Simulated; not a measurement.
The francium ion Fr1.75+, 85.25 electrons, occupied as [Xe] 4f14 5d(up 5, down 4.25) 6s2 6p6 (fractional occupations, a model configuration).

All-electron calculation, scalar-relativistic Kohn-Sham, r2SCAN, spin-polarised, spherical densities, finite nucleus; meta-GGA in the generalised Kohn-Sham scheme; Fermi nuclear charge, rms radius 5.6951 fm. Program: a radial shooting solver on a logarithmic mesh with Libxc functionals.

Energy parts (hartree):
part                       energy
total                 -24249.2471
kinetic                27896.3564
electron-nucleus      -60834.4433
Hartree                 9116.4967
exchange-correlation    -427.6570

Orbitals (lengths in bohr, moments of r in powers of bohr):
orbital  occ.  eigenvalue (hartree)      <r>
1s up       1             -3728.127  0.01480
1s down     1             -3728.127  0.01480
2s up       1             -683.8644  0.06221
2s down     1             -683.8578  0.06221
2p up       3             -578.3021  0.05719
2p down     3             -578.2967  0.05719
3s up       1             -169.7190   0.1604
3s down     1             -169.7178   0.1603
3p up       3             -139.8501   0.1634
3p down     3             -139.8483   0.1634
3d up       5             -111.5813   0.1484
3d down     5             -111.5770   0.1484
4s up       1             -41.88807   0.3501
4s down     1             -41.88312   0.3501
4p up       3             -32.07178   0.3747
4p down     3             -32.06779   0.3747
4d up       5             -21.36778   0.3911
4d down     5             -21.36285   0.3911
4f up       7              -9.76903   0.3971
4f down     7              -9.76292   0.3970
5s up       1              -8.97212   0.7506
5s down     1              -8.94313   0.7499
5p up       3              -6.06584   0.8451
5p down     3              -6.03165   0.8446
5d up       5              -2.81115    1.022
5d down  4.25              -2.77685    1.023
6s up       1              -1.61274    1.724
6s down     1              -1.60208    1.731
6p up       3              -0.95399    2.114
6p down     3              -0.95036    2.121

The highest occupied level is 6p down at -25.861 eV. Summed over all electrons, <r^2> = 60.13 bohr^2, which gives a Langevin (diamagnetic) susceptibility term of -47.6 x 10^-6 cm^3/mol.

Time and hardware: the calculation behind this took 0.36 s (wall time) on one thread (processor not recorded).
